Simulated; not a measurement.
fac-Mo(C2H4)3(CO)3 (C9H12MoO3) was relaxed with PBE-D4 (def2-SVP) in these states: charge +1 doublet, neutral singlet, neutral triplet. The geometries follow in no particular order.

In the def2 sets Mo takes a core potential; there is no spin–orbit coupling.

A:

```xyz
25

Mo    0.073   -0.125   -0.494
C     0.216    1.989    0.665
C     1.425    1.884   -0.013
H    -0.592    2.614    0.256
H     0.158    1.766    1.741
H     2.341    1.558    0.501
H     1.582    2.402   -0.971
C    -0.581   -1.753   -1.425
O    -0.955   -2.688   -2.014
C    -1.854   -0.335    0.947
C    -2.332    0.329   -0.176
H    -2.029   -1.416    1.063
H    -1.623    0.220    1.868
H    -2.471    1.421   -0.177
H    -2.870   -0.214   -0.969
C     1.812   -0.408   -1.411
O     2.810   -0.594   -1.985
C     1.170   -0.857    1.530
C     0.804   -2.035    0.889
H     2.207   -0.492    1.461
H     0.575   -0.470    2.371
H    -0.094   -2.594    1.193
H     1.533   -2.604    0.292
C    -0.499    0.910   -2.089
O    -0.807    1.491   -3.053
```

B:

```tsv
atom	x (Å)	y (Å)	z (Å)
Mo1	-0.3291	-0.1796	0.2600
C2	1.9101	-1.0551	0.0562
C3	1.8833	-0.5721	1.3558
H4	1.8880	-2.1384	-0.1427
H5	2.2903	-0.4242	-0.7686
H6	2.2677	0.4265	1.6094
H7	1.7510	-1.2665	2.2018
C8	-2.3316	0.0434	0.0118
O9	-3.4741	0.1261	-0.1187
C10	-0.4503	0.0991	-2.1335
C11	-0.3729	-1.2775	-1.9853
H12	-1.3974	0.5823	-2.4217
H13	0.4641	0.6966	-2.3053
H14	0.5827	-1.8151	-2.0694
H15	-1.2821	-1.8952	-2.0694
C16	-0.6165	0.1355	2.2448
O17	-0.8246	0.3166	3.3642
C18	0.5537	2.0545	0.4861
C19	-0.7311	2.2753	0.0133
H20	0.8119	2.2670	1.5357
H21	1.4069	1.9971	-0.2150
H22	-0.9344	2.4346	-1.0556
H23	-1.5308	2.5834	0.7069
C24	-0.6673	-2.1521	0.6011
O25	-0.8677	-3.2624	0.8382
```

C:

Cartesian coordinates in Å:
```
Mo -0.385 -0.189 -0.061
C 0.575 0.212 2.054
C -0.567 1.037 2.144
H 0.674 -0.680 2.691
H 1.538 0.653 1.737
H -0.512 2.113 1.923
H -1.435 0.709 2.736
C -0.911 -1.076 -1.793
O -1.217 -1.622 -2.779
C 1.644 -1.040 -0.903
C 1.289 -2.078 -0.013
H 1.658 -1.214 -1.990
H 2.332 -0.245 -0.562
H 1.700 -2.119 1.006
H 0.876 -3.019 -0.406
C -2.125 0.817 0.096
O -3.141 1.392 0.151
C 0.151 1.987 -0.786
C -0.078 1.357 -2.028
H -0.528 2.775 -0.423
H 1.183 2.063 -0.398
H 0.756 0.960 -2.627
H -1.018 1.539 -2.571
C -1.029 -1.730 1.069
O -1.430 -2.602 1.734
```

Judge from the bond lengths which geometry belongs to which state (an estimate).

A is the neutral singlet (Mo1–C3 2.469 Å, Mo1–C18 2.415 Å, Mo1–C10 2.415 Å); B is the charge +1 doublet (Mo1–C3 2.500 Å, Mo1–C18 2.413 Å, Mo1–C10 2.413 Å); C is the neutral triplet (Mo1–C3 2.529 Å, Mo1–C18 2.356 Å, Mo1–C10 2.356 Å).

The name describes the singlet; other states may take another shape.

Time and hardware: 3 timed runs behind this (PBE-D4/def2-SVP relaxation; inputs of 25 atoms) took 3.9 to 5.2 min of wall time each, on 4 threads of Intel Xeon at 2.5 GHz. Launch command: `dft run in.yaml --threads 4 --pin off --events-out ev --progress --plain --max-ram 9574MiB`. The hosts were shared, so the times are rough. The program was a development build.
